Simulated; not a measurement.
Born–Oppenheimer molecular dynamics of Cl$_{2}$FGeH (5 atoms, charge 0, multiplicity 1). It starts from a relaxed structure.

These are results of RKS revPBE/def2-SVP, not measurements.

- ensemble: NVE (velocity Verlet)
- time step: 0.25 fs
- steps asked: 250
- starting velocities drawn for: 50 K
- seed: 34993

Frames 0.5 fs apart, positions in Å, forces in eV/Å.

Velocities at 50 fs (Å/ps):

```
Ge -0.60 0.34 -0.34
Cl -0.01 -0.17 0.33
H -2.57 -3.21 -5.72
F 1.50 -1.29 0.50
Cl 0.51 0.24 0.26
```

```xyz
5
Properties=species:S:1:pos:R:3:forces:R:3 time_fs=50 energy_less_start_eV=0.009 T=26
Ge 0.048 -0.037 0.006 -0.02 0.00 0.31
Cl -0.037 -0.025 2.175 0.07 0.06 -0.13
H 1.489 0.029 -0.532 0.03 0.00 0.00
F -0.845 1.351 -0.565 -0.02 0.20 -0.04
Cl -1.045 -1.748 -0.685 -0.06 -0.26 -0.14
5
Properties=species:S:1:pos:R:3:forces:R:3 time_fs=50.5 energy_less_start_eV=0.010 T=25
Ge 0.048 -0.037 0.006 0.00 -0.03 0.32
Cl -0.037 -0.025 2.175 0.07 0.06 -0.14
H 1.488 0.027 -0.535 0.03 0.00 0.00
F -0.845 1.350 -0.564 -0.04 0.23 -0.05
Cl -1.045 -1.748 -0.685 -0.07 -0.26 -0.14
5
Properties=species:S:1:pos:R:3:forces:R:3 time_fs=51 energy_less_start_eV=0.010 T=24
Ge 0.047 -0.037 0.005 0.02 -0.05 0.33
Cl -0.037 -0.025 2.175 0.07 0.06 -0.14
H 1.487 0.025 -0.538 0.03 0.00 0.01
F -0.844 1.350 -0.564 -0.06 0.26 -0.06
Cl -1.044 -1.748 -0.685 -0.08 -0.27 -0.14
5
Properties=species:S:1:pos:R:3:forces:R:3 time_fs=51.5 energy_less_start_eV=0.011 T=23
Ge 0.047 -0.036 0.005 0.05 -0.08 0.34
Cl -0.036 -0.025 2.175 0.08 0.06 -0.15
H 1.486 0.024 -0.540 0.03 0.00 0.01
F -0.843 1.349 -0.564 -0.07 0.29 -0.07
Cl -1.044 -1.748 -0.685 -0.08 -0.27 -0.14
5
Properties=species:S:1:pos:R:3:forces:R:3 time_fs=52 energy_less_start_eV=0.011 T=21
Ge 0.047 -0.036 0.005 0.07 -0.10 0.35
Cl -0.036 -0.025 2.175 0.08 0.06 -0.15
H 1.485 0.022 -0.543 0.03 0.01 0.02
F -0.842 1.349 -0.564 -0.09 0.32 -0.08
Cl -1.044 -1.748 -0.685 -0.09 -0.28 -0.14
5
Properties=species:S:1:pos:R:3:forces:R:3 time_fs=52.5 energy_less_start_eV=0.012 T=20
Ge 0.046 -0.036 0.005 0.09 -0.13 0.36
Cl -0.036 -0.025 2.175 0.08 0.06 -0.16
H 1.484 0.021 -0.546 0.03 0.01 0.03
F -0.842 1.348 -0.564 -0.11 0.34 -0.09
Cl -1.044 -1.748 -0.685 -0.09 -0.28 -0.14
5
Properties=species:S:1:pos:R:3:forces:R:3 time_fs=53 energy_less_start_eV=0.012 T=19
Ge 0.046 -0.036 0.005 0.12 -0.15 0.37
Cl -0.036 -0.025 2.175 0.08 0.06 -0.16
H 1.483 0.019 -0.549 0.03 0.01 0.03
F -0.841 1.348 -0.563 -0.13 0.37 -0.10
Cl -1.044 -1.748 -0.684 -0.10 -0.28 -0.14
5
Properties=species:S:1:pos:R:3:forces:R:3 time_fs=53.5 energy_less_start_eV=0.013 T=17
Ge 0.046 -0.036 0.005 0.14 -0.18 0.37
Cl -0.036 -0.026 2.176 0.08 0.06 -0.16
H 1.482 0.017 -0.551 0.02 0.01 0.04
F -0.840 1.347 -0.563 -0.14 0.39 -0.10
Cl -1.043 -1.748 -0.684 -0.10 -0.29 -0.14
5
Properties=species:S:1:pos:R:3:forces:R:3 time_fs=54 energy_less_start_eV=0.013 T=16
Ge 0.045 -0.036 0.005 0.16 -0.20 0.38
Cl -0.036 -0.026 2.176 0.08 0.06 -0.17
H 1.481 0.016 -0.554 0.02 0.01 0.04
F -0.840 1.347 -0.563 -0.16 0.41 -0.11
Cl -1.043 -1.748 -0.684 -0.10 -0.29 -0.14
5
Properties=species:S:1:pos:R:3:forces:R:3 time_fs=54.5 energy_less_start_eV=0.014 T=15
Ge 0.045 -0.035 0.005 0.18 -0.22 0.38
Cl -0.036 -0.026 2.176 0.08 0.06 -0.17
H 1.480 0.014 -0.556 0.01 0.02 0.05
F -0.839 1.347 -0.563 -0.17 0.43 -0.12
Cl -1.043 -1.748 -0.684 -0.11 -0.29 -0.14
5
Properties=species:S:1:pos:R:3:forces:R:3 time_fs=55 energy_less_start_eV=0.014 T=13
Ge 0.045 -0.035 0.005 0.20 -0.24 0.39
Cl -0.036 -0.026 2.176 0.09 0.06 -0.17
H 1.480 0.013 -0.559 0.01 0.02 0.06
F -0.838 1.346 -0.563 -0.18 0.45 -0.13
Cl -1.043 -1.748 -0.684 -0.11 -0.30 -0.14
5
Properties=species:S:1:pos:R:3:forces:R:3 time_fs=55.5 energy_less_start_eV=0.015 T=12
Ge 0.045 -0.035 0.004 0.22 -0.26 0.39
Cl -0.036 -0.026 2.176 0.09 0.06 -0.17
H 1.479 0.011 -0.561 0.01 0.02 0.06
F -0.838 1.346 -0.562 -0.20 0.47 -0.13
Cl -1.043 -1.748 -0.684 -0.12 -0.30 -0.14
```

Of the whole run (62 fs, mean temperature of the second half 17 K): The conserved energy stayed within 0.00061 meV per atom of its start (net change 0.0004 meV per atom), so the integration is sound. A run of 0.062 ps of so small a system gives no equilibrium averages.

Time of the run: 4.8 min on 2 threads of Arm Neoverse V1, on a shared host, peak memory 0.12 GiB.
